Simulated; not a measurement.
Vertical ionisation energy (eV) of eight compounds of closed-shell metals: PBE beside PBE0, computed with an electronic-structure code for isolated molecules in the bases named; differences from unrounded values. The eight are the first of their class met in an unordered collection, after screening for sound electronic states; none was chosen by its value. Functionals give these values as differences of separate SCF runs (ΔSCF), EOM-CCSD as a root; each molecule has one DFT geometry for both levels.

```json
[
 {"molecule": "CH3ClSZn, SMILES [S](C)[Zn][Cl]", "basis": "def2-SVPD", "PBE0": "9.28"},
 {"molecule": "Al(H)2(NMe2) (C₂H₈AlN), SMILES [AlH2][N](C)C", "basis": "def2-SVPD", "PBE0": "8.41"},
 {"molecule": "Zn(SMe)(SeH) (CH4SSeZn), SMILES C[S][Zn][SeH]", "basis": "def2-SVPD", "PBE0": "8.81"},
 {"molecule": "Al(Cl)(Br)(NH2) (AlBrClH2N), SMILES [NH2][Al]([Cl])[Br]", "basis": "def2-SVPD", "PBE0": "10.23"},
 {"molecule": "Zn(Me)(GeH3) (CH₆GeZn), SMILES [GeH3][Zn][CH3]", "basis": "def2-SVPD", "PBE0": "8.94"},
 {"molecule": "Al(All)(Cl)(H) (C3H6AlCl), SMILES C=C[CH2][AlH][Cl]", "basis": "def2-SVPD", "PBE0": "9.11"},
 {"molecule": "Ga(Cl)2(SiH3) (Cl₂GaH₃Si), SMILES [SiH3][Ga]([Cl])[Cl]", "basis": "def2-SVPD", "PBE0": "10.43"},
 {"molecule": "C₂H₄AlNO, SMILES [CH3][AlH][N]=C=O", "basis": "def2-SVPD", "PBE0": "10.08"}
]
```

Question: Estimate the PBE values and say how PBE differs from PBE0 over the set. (Estimate from the structure and the level; the computed values follow.)

Answer: 
```json
[
 {"molecule": "CH3ClSZn, SMILES [S](C)[Zn][Cl]", "PBE": "9.10", "difference": "-0.18"},
 {"molecule": "Al(H)2(NMe2) (C₂H₈AlN), SMILES [AlH2][N](C)C", "PBE": "8.40", "difference": "0.00"},
 {"molecule": "Zn(SMe)(SeH) (CH4SSeZn), SMILES C[S][Zn][SeH]", "PBE": "8.46", "difference": "-0.35"},
 {"molecule": "Al(Cl)(Br)(NH2) (AlBrClH2N), SMILES [NH2][Al]([Cl])[Br]", "PBE": "9.88", "difference": "-0.36"},
 {"molecule": "Zn(Me)(GeH3) (CH₆GeZn), SMILES [GeH3][Zn][CH3]", "PBE": "8.80", "difference": "-0.14"},
 {"molecule": "Al(All)(Cl)(H) (C3H6AlCl), SMILES C=C[CH2][AlH][Cl]", "PBE": "8.97", "difference": "-0.14"},
 {"molecule": "Ga(Cl)2(SiH3) (Cl₂GaH₃Si), SMILES [SiH3][Ga]([Cl])[Cl]", "PBE": "10.05", "difference": "-0.37"},
 {"molecule": "C₂H₄AlNO, SMILES [CH3][AlH][N]=C=O", "PBE": "9.65", "difference": "-0.42"}
]
```
PBE lies below PBE0 in 7 and above it in 0 of the eight; the mean signed difference is -0.24 and the largest -0.42 eV.
